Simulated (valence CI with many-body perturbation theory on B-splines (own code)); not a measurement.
**E1 line list for Cf83+**

Computed by relativistic CI+MBPT: five valence electrons over a frozen Dirac-Fock core [Ne], radial functions for each j: 11 s, 11 p, 10 d, 8 f, 5 g, 2 h, with the one-electron correlation potential Σ1, the two-electron term Σ2, the three-electron term Σ3, Breit, model QED; selected CI, second order for the rest, scaled by the run's own slope (own B-spline code, finite nucleus).

The last digits are not significant, and no measured levels were compared; by estimate large intervals hold to a few tenths of a per cent, small ones and those within an open d or f shell to about a per cent. Among the levels kept, up to 3400 cm⁻¹ of a level comes from second order outside the variational space, and about a tenth of that is noise between levels of different J, which matters for small intervals.

Lines 51 to 100 of 596 in falling wavelength, among levels below 32234 × 10³ cm⁻¹, chosen from the strongest by gf and those to the six lowest levels. Wavelengths and rates use the calculated energies. Electric multipoles are in the length gauge, E1 and E2 with the static RPA response of the core. Weak lines are less certain than strong ones. Lines between different terms over intervals too small for the method are left out, as are lines whose strength nearly cancels. The highest levels of a list are the least certain.

Levels are named by their leading jj configuration (3d3/2^4 stands for four electrons in 3d with j = 3/2), which in mixed levels can hold well under half, so a name can repeat and another be missing. Letters in brackets count levels of one name in rising energy.

| λ vac (Å) | Upper | Lower | A (s⁻¹) | S (a.u.) with core polarisation | S without |
| --- | --- | --- | --- | --- | --- |
| 40.00 | (3s^2 3p1/2 3p3/2 3d3/2) J=5/2 [a] | (3s^2 3p1/2 3p3/2^2) J=5/2 | 1.89e+10 | 3.58e-03 | 3.61e-03 |
| 39.95 | (3s 3p1/2^2 3d5/2^2) J=7/2 | (3s^2 3p1/2 3d5/2^2) J=7/2 | 3.55e+10 | 8.93e-03 | 9.04e-03 |
| 39.82 | (3s 3p1/2 3p3/2^2 3d5/2) J=9/2 [c] | (3s^2 3p3/2^2 3d5/2) J=9/2 | 5.87e+10 | 1.83e-02 | 1.85e-02 |
| 39.75 | (3s 3p1/2 3p3/2 3d3/2^2) J=5/2 [a] | (3s 3p1/2 3p3/2^2 3d3/2) J=7/2 [a] | 4.16e+10 | 7.74e-03 | 7.83e-03 |
| 39.73 | (3s^2 3p1/2 3p3/2 3d3/2) J=3/2 [a] | (3s^2 3p1/2 3p3/2^2) J=3/2 | 3.64e+10 | 4.51e-03 | 4.56e-03 |
| 39.66 | (3p1/2^2 3p3/2^2 3d3/2) J=5/2 | (3s 3p1/2 3p3/2^2 3d3/2) J=7/2 [b] | 6.14e+10 | 1.13e-02 | 1.15e-02 |
| 39.62 | (3s 3p1/2 3p3/2^2 3d5/2) J=7/2 [c] | (3s^2 3p3/2^2 3d5/2) J=9/2 | 6.50e+10 | 1.60e-02 | 1.61e-02 |
| 39.53 | (3s 3p1/2 3p3/2^2 3d3/2) J=3/2 [b] | (3s 3p1/2 3p3/2^3) J=5/2 | 1.11e+11 | 1.35e-02 | 1.36e-02 |
| 39.46 | (3s 3p1/2^2 3d3/2 3d5/2) J=5/2 [b] | (3s^2 3p1/2 3d3/2 3d5/2) J=7/2 [a] | 4.27e+10 | 7.76e-03 | 7.86e-03 |
| 39.04 | (3s 3p1/2^2 3d3/2 3d5/2) J=3/2 [b] | (3s^2 3p1/2 3d3/2 3d5/2) J=5/2 [b] | 6.77e+10 | 7.96e-03 | 8.05e-03 |
| 39.01 | (3s 3p1/2^2 3p3/2 3d5/2) J=7/2 [b] | (3s^2 3p1/2 3p3/2 3d5/2) J=9/2 | 8.21e+10 | 1.93e-02 | 1.95e-02 |
| 38.87 | (3s 3p1/2 3p3/2^2 3d3/2) J=5/2 [e] | (3s^2 3p3/2^2 3d3/2) J=7/2 | 8.15e+10 | 1.42e-02 | 1.43e-02 |
| 38.85 | (3s 3p1/2 3p3/2^2 3d5/2) J=5/2 [c] | (3s^2 3p3/2^2 3d5/2) J=7/2 | 5.41e+10 | 9.39e-03 | 9.50e-03 |
| 38.85 | (3s 3p1/2^2 3d3/2^2) J=5/2 | (3s 3p1/2^2 3p3/2 3d3/2) J=3/2 [b] | 4.61e+10 | 8.00e-03 | 8.09e-03 |
| 38.80 | (3s^2 3p1/2 3p3/2 3d3/2) J=3/2 [b] | (3s^2 3p1/2 3p3/2^2) J=5/2 | 6.89e+10 | 7.95e-03 | 8.04e-03 |
| 38.63 | (3s 3p1/2 3p3/2 3d3/2^2) J=5/2 [e] | (3s^2 3p3/2 3d3/2^2) J=7/2 | 7.14e+10 | 1.22e-02 | 1.23e-02 |
| 38.13 | (3s^2 3p1/2 3p3/2 3d3/2) J=5/2 [a] | (3s^2 3p1/2 3p3/2^2) J=3/2 | 1.08e+09 | 1.78e-04 | 1.80e-04 |
| 38.00 | (3s^2 3p1/2 3p3/2 3d3/2) J=7/2 | (3s^2 3p1/2 3p3/2^2) J=5/2 | 5.32e+09 | 1.15e-03 | 1.16e-03 |
| 37.96 | (3p1/2^2 3p3/2^2 3d3/2) J=7/2 | (3s 3p1/2 3p3/2^2 3d3/2) J=9/2 | 1.58e+11 | 3.42e-02 | 3.46e-02 |
| 37.85 | (3p1/2^2 3p3/2^2 3d3/2) J=1/2 | (3s 3p1/2 3p3/2^2 3d3/2) J=3/2 [b] | 1.55e+11 | 8.27e-03 | 8.37e-03 |
| 37.53 | (3s 3p1/2^2 3p3/2 3d3/2) J=1/2 [b] | (3s^2 3p1/2 3p3/2 3d3/2) J=3/2 [b] | 1.29e+11 | 6.72e-03 | 6.79e-03 |
| 37.44 | (3s^2 3p1/2^2 3d3/2) J=3/2 | (3s^2 3p1/2^2 3p3/2) J=3/2 | 2.55e+10 | 2.64e-03 | 2.66e-03 |
| 37.33 | (3s^2 3p1/2 3p3/2 3d3/2) J=1/2 [a] | (3s^2 3p1/2 3p3/2^2) J=3/2 | 1.30e+10 | 6.69e-04 | 6.76e-04 |
| 37.04 | (3s^2 3p1/2 3p3/2 3d3/2) J=3/2 [b] | (3s^2 3p1/2 3p3/2^2) J=3/2 | 1.51e+08 | 1.52e-05 | 1.56e-05 |
| 37.03 | (3s 3p1/2^2 3p3/2 3d5/2) J=7/2 [b] | (3s^2 3p1/2 3p3/2 3d5/2) J=7/2 [a] | 3.81e+10 | 7.63e-03 | 7.72e-03 |
| 34.93 | (3s^2 3p1/2 3d3/2 3d5/2) J=9/2 | (3s^2 3p1/2 3p3/2 3d5/2) J=9/2 | 3.05e+10 | 6.41e-03 | 6.47e-03 |
| 34.88 | (3p1/2^2 3p3/2^2 3d3/2) J=5/2 | (3s 3p1/2 3p3/2^2 3d3/2) J=7/2 [a] | 7.06e+10 | 8.86e-03 | 8.98e-03 |
| 34.75 | (3s 3p1/2 3p3/2 3d3/2^2) J=3/2 [b] | (3s 3p1/2 3p3/2^2 3d3/2) J=5/2 [a] | 7.31e+10 | 6.05e-03 | 6.13e-03 |
| 33.37 | (3s^2 3p1/2 3p3/2 3d3/2) J=1/2 [b] | (3s^2 3p1/2 3p3/2^2) J=1/2 | 6.54e+09 | 2.40e-04 | 2.44e-04 |
| 33.20 | (3s^2 3p1/2 3p3/2 3d3/2) J=5/2 [b] | (3s^2 3p1/2 3p3/2^2) J=5/2 | 7.19e+09 | 7.79e-04 | 7.88e-04 |
| 32.83 | (3s^2 3p1/2 3p3/2 3d3/2) J=3/2 [c] | (3s^2 3p1/2 3p3/2^2) J=1/2 | 3.22e+09 | 2.25e-04 | 2.27e-04 |
| 31.90 | (3s^2 3p1/2 3p3/2 3d3/2) J=5/2 [b] | (3s^2 3p1/2 3p3/2^2) J=3/2 | 1.50e+09 | 1.44e-04 | 1.45e-04 |
| 30.96 | (3s^2 3p1/2 3p3/2 3d3/2) J=3/2 [c] | (3s^2 3p1/2 3p3/2^2) J=5/2 | 1.39e+10 | 8.13e-04 | 8.26e-04 |
| 30.28 | (3s^2 3p1/2 3p3/2 3d3/2) J=1/2 [b] | (3s^2 3p1/2 3p3/2^2) J=3/2 | 1.77e+10 | 4.84e-04 | 4.89e-04 |
| 29.84 | (3s^2 3p1/2 3p3/2 3d3/2) J=3/2 [c] | (3s^2 3p1/2 3p3/2^2) J=3/2 | 1.64e+09 | 8.59e-05 | 8.75e-05 |
| 22.32 | (3s 3p1/2^2 3d5/2^2) J=7/2 | (3s^2 3p1/2 3d3/2 3d5/2) J=5/2 [c] | 2.27e+11 | 9.96e-03 | 1.00e-02 |
| 20.52 | (3s^2 3p1/2 3p3/2 3d5/2) J=3/2 [a] | (3s^2 3p1/2 3p3/2^2) J=1/2 | 8.41e+09 | 1.43e-04 | 1.45e-04 |
| 20.43 | (3s^2 3p1/2 3p3/2 3d5/2) J=7/2 [a] | (3s^2 3p1/2 3p3/2^2) J=5/2 | 4.30e+09 | 1.45e-04 | 1.46e-04 |
| 20.33 | (3s 3p1/2^2 3d3/2 3d5/2) J=7/2 [b] | (3s 3p1/2^2 3p3/2 3d3/2) J=5/2 [b] | 5.31e+11 | 1.76e-02 | 1.78e-02 |
| 20.02 | (3s 3p1/2^2 3d5/2^2) J=5/2 | (3s 3p1/2^2 3p3/2 3d5/2) J=3/2 [b] | 3.48e+11 | 8.26e-03 | 8.33e-03 |
| 19.96 | (3s 3p1/2^2 3d5/2^2) J=9/2 | (3s 3p1/2^2 3p3/2 3d5/2) J=7/2 [b] | 2.85e+11 | 1.12e-02 | 1.13e-02 |
| 19.95 | (3s^2 3p3/2^2 3d5/2) J=1/2 | (3s^2 3p3/2^3) J=3/2 | 5.74e+11 | 4.50e-03 | 4.54e-03 |
| 19.91 | (3s^2 3p1/2 3d5/2^2) J=3/2 | (3s^2 3p1/2 3p3/2 3d5/2) J=1/2 | 6.27e+11 | 9.77e-03 | 9.86e-03 |
| 19.87 | (3s 3p1/2^2 3d5/2^2) J=7/2 | (3s^2 3p1/2 3d3/2 3d5/2) J=5/2 [b] | 5.25e+11 | 1.63e-02 | 1.64e-02 |
| 19.78 | (3s^2 3p1/2 3p3/2 3d5/2) J=3/2 [a] | (3s^2 3p1/2 3p3/2^2) J=5/2 | 9.74e+10 | 1.49e-03 | 1.50e-03 |
| 19.72 | (3s^2 3p1/2 3d5/2^2) J=9/2 | (3s^2 3p1/2 3p3/2 3d5/2) J=7/2 [b] | 1.76e+12 | 6.67e-02 | 6.73e-02 |
| 19.72 | (3s 3p1/2 3p3/2^2 3d5/2) J=7/2 [b] | (3s 3p1/2 3p3/2^3) J=5/2 | 1.34e+11 | 4.05e-03 | 4.08e-03 |
| 19.71 | (3s^2 3p1/2 3d5/2^2) J=7/2 | (3s^2 3p1/2 3p3/2 3d5/2) J=5/2 [b] | 1.88e+12 | 5.69e-02 | 5.75e-02 |
| 19.70 | (3s 3p1/2 3p3/2^2 3d5/2) J=1/2 [a] | (3s 3p1/2 3p3/2^3) J=3/2 [a] | 5.00e+11 | 3.77e-03 | 3.81e-03 |
| 19.70 | (3s^2 3p1/2 3d5/2^2) J=5/2 | (3s^2 3p1/2 3p3/2 3d5/2) J=3/2 [b] | 7.03e+11 | 1.59e-02 | 1.61e-02 |

Time and hardware: the calculation behind this took 2.7 min of wall time on one thread of Arm Neoverse V1. The host was shared, so the time is rough.
